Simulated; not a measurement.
Task: Es+, configuration [Rn] 5f10 7s1 7p1 (not the ground configuration). All-electron calculation, Dirac Kohn-Sham, PBE, spin-unpolarised, spherical densities, finite nucleus; open shells are shared between the two j in proportion to 2j + 1; Fermi nuclear charge, rms radius 5.85 fm (estimated from 0.836 A^(1/3) + 0.57 fm). Program: a radial shooting solver on a logarithmic mesh with Libxc functionals.

Spin-orbit splittings of the eigenvalues, e(l+1/2) - e(l-1/2), with zeta = 2 splitting/(2l+1) and mean radii in bohr:

| shell | occ. | splitting (eV) | zeta (eV) | <r> j=l-1/2 | <r> j=l+1/2 |
|---|---|---|---|---|---|
| 2p | 6 | 5549 | 3699 | 0.04025 | 0.05148 |
| 3p | 6 | 1303 | 868.6 | 0.1229 | 0.1430 |
| 3d | 10 | 252.3 | 100.9 | 0.1227 | 0.1285 |
| 4p | 6 | 352.1 | 234.7 | 0.2809 | 0.3193 |
| 4d | 10 | 62.86 | 25.15 | 0.3132 | 0.3243 |
| 4f | 14 | 17.35 | 4.957 | 0.3076 | 0.3129 |
| 5p | 6 | 90.38 | 60.25 | 0.5962 | 0.6770 |
| 5d | 10 | 13.44 | 5.376 | 0.7414 | 0.7690 |
| 5f | 10 | 1.896 | 0.5417 | 1.086 | 1.120 |
| 6p | 6 | 14.57 | 9.717 | 1.405 | 1.660 |
| 7p | 1 | ? | ? | 4.031 | 4.659 |

Estimate the 7p splitting.

Result: 1.412 eV (zeta = 0.9414 eV).

Time and hardware: the run behind this took 0.21 s of wall time on one thread (processor not recorded).
